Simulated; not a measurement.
Species: the uranium ion U4+. Configuration: [Rn] 5f2. Method: scalar-relativistic Kohn-Sham, PBE, spin-polarised, spherical densities, finite nucleus; open shells are filled with parallel spins first (spin-orbit coupling, left out, can overturn this in heavy ions); Fermi nuclear charge, rms radius 5.8571 fm; computed with a radial shooting solver on a logarithmic mesh with Libxc functionals.

Normalised radial functions P(r) = r R(r), r in bohr:

r,5d up,5f up,5f down
0.0008446,0.0000,0.0000,0.0000
0.001311,0.0001,0.0000,0.0000
0.00202,0.0002,0.0000,0.0000
0.003137,0.0005,0.0000,0.0000
0.00487,0.0017,0.0000,0.0000
0.007562,0.0053,0.0000,0.0000
0.01174,0.0161,0.0002,0.0002
0.01809,0.0453,0.0010,0.0010
0.02808,0.1183,0.0046,0.0045
0.0436,0.2629,0.0185,0.0184
0.0677,0.4441,0.0646,0.0644
0.1051,0.4335,0.1812,0.1806
0.1632,-0.0724,0.3681,0.3669
0.2514,-0.6676,0.4538,0.4522
0.3904,-0.2365,0.1510,0.1498
0.6061,0.9539,-0.4930,-0.4922
0.9412,1.1483,-0.9157,-0.9108
1.461,0.4536,-0.7833,-0.7809
2.251,0.0633,-0.3857,-0.3922
3.495,0.0020,-0.0931,-0.0986
5.427,0.0000,-0.0073,-0.0082

5d up: eigenvalue -137.79 eV, 2 radial nodes at r = 0.156, 0.427 bohr, <r> = 0.880 bohr, 90 % of the charge inside 1.28 bohr. 5f up: eigenvalue -40.356 eV, 1 radial node at r = 0.438 bohr, <r> = 1.32 bohr, 90 % of the charge inside 2.07 bohr. 5f down (empty): eigenvalue -39.119 eV, 1 radial node at r = 0.437 bohr, <r> = 1.33 bohr, 90 % of the charge inside 2.09 bohr.

Run time: the calculation behind this took 0.34 s (wall time) on one thread (processor not recorded).
